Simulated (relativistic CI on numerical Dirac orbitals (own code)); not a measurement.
**Electric-dipole transitions in Pa LX**

Computed by Dirac-Coulomb-Breit CI, KLI orbitals optimised for each configuration, QED by a radiative potential, unscaled Slater integrals (own radial code, finite nucleus).

CI space (outside the closed core [Ar] 3d10): 4s2 4p2, 4s 4p3, 4s2 4p 4d, 4p4, 4s2 4d2, 4s2 4p 4f, 4s 4p2 4d, 4s2 4f2, 4s 4p2 4f, 4p2 4d2, 4s2 4d 4f, 4p3 4d, 4s 4p 4d2, 4p2 4f2, 4p3 4f, 4s 4p 4d 4f, 4s 4p 4f2, 4p2 4d 4f, 4s2 4d 5s, 4s2 4p 5s, 4s2 4f 5s, 4s2 4p 5p, 4p3 5s, 4s 4p 4d 5s, 4s2 4p 5d, 4s 4p2 5s, 4s 4p 4f 5s, 4p2 4d 5s, 4s2 4p 5f, 4s 4p2 5p, 4s2 4p 5g, 4p2 4f 5s, 4s 4p2 5d, 4s2 5s2, 4s 4p2 5f, 4s2 4p 6s. Levels of other configurations are missing.

```
λ vac (Å)                 Lower                  Upper   A (s⁻¹)  log gf  S velocity/length
   23.031   4s2 4p 4d 3F°_2 [6]      4s2 4d2 3F_2 [71]  5.18e+12    0.31               1.00
   23.381   4s 4p2 4d 3D_1 [12]   4s 4p 4d2 3D°_1 [99]  8.56e+12    0.32               0.96
   23.426   4s 4p2 4d 3D_2 [13]  4s 4p 4d2 3D°_2 [101]  8.81e+12    0.56               0.95
   23.435      4s2 4p2 3P_0 [1]    4s2 4p 4d 3D°_1 [7]  8.06e+12    0.30               1.01
   23.473      4s 4p3 3D°_1 [5]    4s 4p2 4d 3F_2 [52]  4.67e+12    0.29               1.01
   23.508      4s2 4p2 3P_1 [2]   4s2 4p 4d 3P°_1 [26]  5.30e+12    0.12               1.00
   23.621      4s2 4p2 3P_1 [2]   4s2 4p 4d 3D°_2 [23]  2.90e+12    0.08               1.01
   23.638      4s 4p3 3P°_2 [4]    4s 4p2 4d 3D_2 [45]  6.09e+12    0.41               1.00
   23.672      4s 4p3 3D°_1 [5]    4s 4p2 4d 3D_1 [50]  7.21e+12    0.26               1.00
   23.747      4s 4p3 3P°_2 [4]    4s 4p2 4d 3D_3 [42]  4.56e+12    0.43               1.01
   23.791   4s2 4p 4f 3G_4 [29]  4s2 4d 4f 3H°_5 [192]  4.70e+12    0.64               1.01
   23.794      4s2 4p2 1D_2 [3]   4s2 4p 4d 3F°_3 [24]  4.92e+12    0.47               1.01
   23.820     4s 4p3 3D°_3 [16]   4s 4p2 4d 3F_4 [128]  3.91e+12    0.48               1.01
   23.884      4s2 4p2 1D_2 [3]   4s2 4p 4d 3D°_2 [23]  4.26e+12    0.26               1.00
   23.966   4s2 4p 4f 3G_3 [22]  4s2 4d 4f 3H°_4 [183]  5.51e+12    0.63               1.01
   24.042   4s2 4p 4d 3F°_3 [9]      4s2 4d2 1G_4 [75]  4.04e+12    0.50               1.01
   24.253   4s2 4p 4d 3D°_1 [7]      4s2 4d2 3F_2 [71]  6.65e+12    0.47               1.01
   27.074   4s2 4p 4d 3F°_3 [9]    4s 4p2 4d 1F_3 [69]  2.30e+12    0.25               0.99
   27.171  4s2 4p 4d 3F°_3 [24]   4s 4p2 4d 3F_3 [151]  4.77e+12    0.57               0.99
   27.172   4s2 4p 4d 3F°_2 [6]    4s 4p2 4d 3G_3 [48]  3.50e+12    0.43               1.00
   27.401      4s2 4p2 1D_2 [3]      4s 4p3 1D°_2 [20]  3.68e+12    0.32               0.99
   27.529   4s2 4p 4d 3D°_1 [7]    4s 4p2 4d 3F_2 [52]  3.92e+12    0.35               1.00
   27.893   4s2 4p 4d 3F°_3 [9]    4s 4p2 4d 3F_4 [63]  1.79e+12    0.28               1.00
   27.950   4s2 4p 4d 3P°_2 [8]    4s 4p2 4d 3D_3 [62]  3.06e+12    0.40               1.00
   28.053     4s2 4p2 3P_2 [10]      4s 4p3 3P°_2 [65]  3.27e+12    0.28               1.00
   41.747     4s2 4p2 3P_2 [10]   4s2 4p 4d 3D°_3 [32]  1.68e+12    0.49               1.01
   42.980      4s2 4p2 3P_1 [2]    4s2 4p 4d 3P°_2 [8]  7.80e+11    0.03               1.02
   43.220      4s 4p3 3P°_2 [4]    4s 4p2 4d 3D_3 [15]  6.38e+11    0.10               1.01
   43.670      4s2 4p2 1D_2 [3]    4s2 4p 4d 3F°_3 [9]  6.56e+11    0.12               1.02
   44.255  4s2 4p 4d 3D°_3 [32]      4s2 4d2 3F_4 [93]  1.67e+12    0.65               1.02
```

Terms are leading LS components. Brackets give the number of a level in order of energy, since labels repeat. The list gives strong lines, with weight on those to low levels, among the lowest 400 of 1751 levels, so that lines to higher ones, which can be the strongest, are missing. Levels whose partners in the same complex of configurations lie outside the list can be far off, and so can their lines. Rates are taken at the computed energies, electric ones in the length gauge. A velocity-to-length ratio far from 1 marks an uncertain rate.

At this charge energies of transitions that change n are usually good to better than 1 %, and those within a shell (Δn = 0) to a few per cent.

(1) From the table, what is the radiative lifetime of 4s2 4d2 3F_2?

## Answers

(1) The listed rates from this level add up to about 1.18e+13 s⁻¹, 98 % of its decay; with all channels τ = 8.32e-14 s.

LS names give the leading component of a level, which can be under half, so a name can repeat, a term be missing and a line seem to break the LS rules.

Run time: the calculation behind this needed 2.9 s (wall time) on one thread (processor not recorded).
